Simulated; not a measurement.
Input:
A basis named .json is the Basis Set Exchange file of that set.

Input:
```yaml
crystal:
  periodic: [false, false, false]
  atoms:
    - {symbol: Bi, position_ang: [-0.00000000, -0.00000000, -1.09176399]}
    - {symbol: I, position_ang: [0.00000000, 0.00000000, 1.70974360]}
basis:
  gaussian:
    orbitals: def2-TZVPPD.json
    fitting: {mean_field: def2-universal-jkfit, correlation: def2-TZVPPD-RIFIT.json}
magnetization: {spin_polarized: true, initial_magnetization: 2}
correlation: {method: mp2, electrons: outside_noble_gas}
```

Which total energy does the run end on?

-510.49086 Eh (RI-MP2/def2-TZVPPD). The basis has 115 functions.
